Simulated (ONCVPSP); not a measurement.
# Pseudopotential generation for Ra (Z = 88): ONCV, PBEsol, scalar-relativistic.

Ra (Z = 88), optimised norm-conserving Vanderbilt (ONCV), made with ONCVPSP 4.0.1 (PBEsol, scalar-relativistic). Core [Xe] 4f14 5d10, reference 6s2 6p6 6d0.5 7s1.5. Waves: 6s+7s: rc 2.75 bohr, ncon 4, nbas 7, qcut 4.2 1/bohr, 2 projectors; 6p: rc 3.05 bohr, ncon 4, nbas 7, qcut 3.8 1/bohr, 1 projector; 6d: rc 4.00 bohr, ncon 3, nbas 6, qcut 2.8 1/bohr, 1 projector. Local part: polynomial inside 1.75 bohr (lpopt 3, dvloc0 0 Ha). Core correction: none.

(1) Estimate the cutoffs (Ha) at which the residual kinetic energy of the hardest occupied pseudo-wave falls to 1 and 0.1 mHa per electron.

(2) What does a ghost test show?

Results:

(1) 6.2 Ha and 7.5 Ha.

(2) No bound ghost flagged; GHOST(+) flagged for s at 52.1 eV.

Its largest configuration-test error is +1.4 meV (6s2 6p6 6d0 7s1). 2 of 4 tests not solved or not reliable.

Timing: the ONCVPSP run behind this took 4.9 s (wall time) on one thread (processor not recorded).
